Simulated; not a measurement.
Input (RI-MP2/def2-TZVPPD):
A basis named .json is the Basis Set Exchange file of that set.

Input:
```yaml
crystal:
  periodic: [false, false, false]
  atoms:
    - {symbol: Se, position_ang: [-0.00000000, -0.00000000, -0.04223725]}
    - {symbol: H, position_ang: [0.00000000, 0.00000000, 1.43606647]}
basis:
  gaussian:
    orbitals: def2-TZVPPD.json
    fitting: {mean_field: def2-universal-jkfit, correlation: def2-TZVPPD-RIFIT.json}
total_charge: -1
magnetization: {spin_polarized: false}
correlation: {method: mp2, electrons: outside_noble_gas}
```

Output:

```
Functional definition: HF
integrals: 0.01 GiB planned
284 factors; integrals over basis functions are off by at most 1.1e0 eV
214 factors; integrals over basis functions are off by at most 1.2e2 eV
mean field: 0.12 GiB planned
mean field evaluation 1: about -65319.1925 eV, gradient 1.4e1 eV
mean field evaluation 2: about -65319.6348 eV, gradient 7.5e0 eV
mean field evaluation 4: about -65319.7106 eV, gradient 4.0e-1 eV
mean field evaluation 8: about -65319.7119 eV, gradient 1.4e-6 eV
mean field -65319.71191268 eV, -2400.4551375002 hartree, gradient 1.4e-6 eV, S^2 0.000000; 0 other end points of the search recorded, 0 dependent functions left out
14 core orbitals not correlated
reference -65319.71191268 eV, -2400.4551375002 hartree; 4, 4 occupied and 56, 56 virtual orbitals, 214 factors
second order -4.65434632 eV of doubles, -0.00000000 eV of singles
Total energy: -65324.36625901 eV, -2400.6261815727 hartree
```

Whether it binds its extra electron was not tested at this geometry.
